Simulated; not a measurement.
Reactions of CH₄BrFSi (`F[SiH2]CBr`).

Calculated with an electronic-structure code (gas phase, PBE0-D4/def2-TZVP geometries, no zero-point term in ΔE). CCSD(T)/CBS adds triple-zeta CCSD(T) − MP2 to the extrapolated MP2 energy (def2 sets, frozen cores). This one scheme is used for every species. DFT in def2-TZVPP. Open shells (•) are unrestricted, without spin–orbit coupling. For Br outer-core shells are correlated without core-valence functions, which leaves a few kJ/mol of doubt a bond. Scalar relativity is left out up to krypton. Each species was taken in one conformer, which may not be the lowest.

| reaction | CCSD(T)/CBS(def2) (kJ/mol) |
| --- | --- |
| `F[SiH2]CBr` + `C=N` → `N=C[SiH2]CBr` + H–F | 139 |
| `F[SiH2]CBr` + `N=CC1(F)C[SiH2]1` → `N=C[SiH2]CBr` + `FC1(F)C[SiH2]1` | 211 |
| `F[SiH2]CBr` + ethane → `CCCBr` + `F[SiH3]` | ? |
| `F[SiH2]CBr` + `[CH3][AlH2]` → `[CH3][AlH][CH2][SiH2]F` + HBr | -87 |
| `F[SiH2]CBr` + `C=C([SiH3])CF` → `FC[SiH2]CBr` + `C=C(F)[SiH3]` | 207 |
| `F[SiH2]CBr` → `[CH2]Br`• + `F[SiH2]`• | 393 |
| `F[SiH2]CBr` + `N=CF` → `F/C=N/[SiH2]F` + `CBr` | ? |
| `F[SiH2]CBr` → `CBr` + `F[SiH]` | ? |
| `F[SiH2]CBr` + H₂O → `O[SiH2]CBr` + H–F | 38 |
| `F[SiH2]CBr` + HBr → `BrC[SiH2]Br` + H–F | 28 |

**Question.** Fill in the missing values. (An estimate is asked.)

**Answer.** Computed: `F[SiH2]CBr` + ethane → `CCCBr` + `F[SiH3]`: +28.8 kJ/mol; `F[SiH2]CBr` + `N=CF` → `F/C=N/[SiH2]F` + `CBr`: -68.2 kJ/mol; `F[SiH2]CBr` → `CBr` + `F[SiH]`: +201.1 kJ/mol.

Largest T1 diagnostic: 0.015, for `F[SiH]`.

Wall times of runs on species here (2 to 13 atoms): PBE0-D4/def2-TZVPP single point (24 runs), 0.15 to 6 s each; PBE0-D4/def2-TZVP vibrational analysis (18 runs), 0.8 s to 3.2 min each. They ran on 2 to 4 threads of various AMD EPYC, Arm Neoverse and Intel Xeon processors (where recorded). Some hosts were shared, and the program was a development build.
